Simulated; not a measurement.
Program: an electronic-structure code.

Input:

```yaml
crystal:
  periodic: [false, false, false]
  atoms:
    - { symbol: B, position_ang: [-1.12409, 2.13724, -0.43698] }
    - { symbol: Si, position_ang: [-0.24902, 0.47308, -0.12877] }
    - { symbol: C, position_ang: [0.55279, -1.04427, -0.30243] }
    - { symbol: O, position_ang: [1.16585, -1.93131, 0.71713] }
    - { symbol: H, position_ang: [-1.29973, 2.50621, -1.53331] }
    - { symbol: H, position_ang: [-1.43396, 2.83386, 0.45266] }
    - { symbol: H, position_ang: [0.49692, -2.58934, 0.98943] }
    - { symbol: H, position_ang: [1.89125, -2.38547, 0.24227] }
total_charge: 1
basis:
  gaussian: { orbitals: def2-SVPD }
hamiltonian:
  xc: pbe0
  dispersion: d4
neb:
  order_check: false
  images: 7
  f_tol: 0.05
  max_iterations: 8
  final_atoms:
    - { symbol: B, position_ang: [-1.12409, 2.13724, -0.43698] }
    - { symbol: Si, position_ang: [-0.24902, 0.47308, -0.12877] }
    - { symbol: C, position_ang: [0.55279, -1.04427, -0.30243] }
    - { symbol: O, position_ang: [1.16585, -1.93131, 0.71713] }
    - { symbol: H, position_ang: [-0.60868, 1.14044, 1.09552] }
    - { symbol: H, position_ang: [-1.43396, 2.83386, 0.45266] }
    - { symbol: H, position_ang: [0.49692, -2.58934, 0.98943] }
    - { symbol: H, position_ang: [1.89125, -2.38547, 0.24227] }
  initial_path: idpp
  optimiser: bfgs
```

Run as:

```bash
$ dft run input.yaml --threads 2 --pin off --max-ram 3072MiB --backend cpu --events-out ev --progress --plain --runs-dir out
```

Problem. What does the program answer?

Solution. The program refused the input.

```
Error: YAML parse error: error: line 33 column 14: unknown variant `bfgs`, expected one of quadratic_models, fire, lbfgs
  --> <input>:33:14
   |
31 |     - { symbol: H, position_ang: [1.89125, -2.38547, 0.24227] }
32 |   initial_path: idpp
33 |   optimiser: bfgs
   |              ^ unknown variant `bfgs`, expected one of quadratic_models, fire, lbfgs
```

Time and hardware: the PBE0-D4/def2-SVPD path search behind this (8 atoms in its input) lasted 0.02 s of wall time on 2 threads of Intel Xeon Platinum 8559C (Emerald Rapids). The host was shared, so the time is rough. The program was a development build.
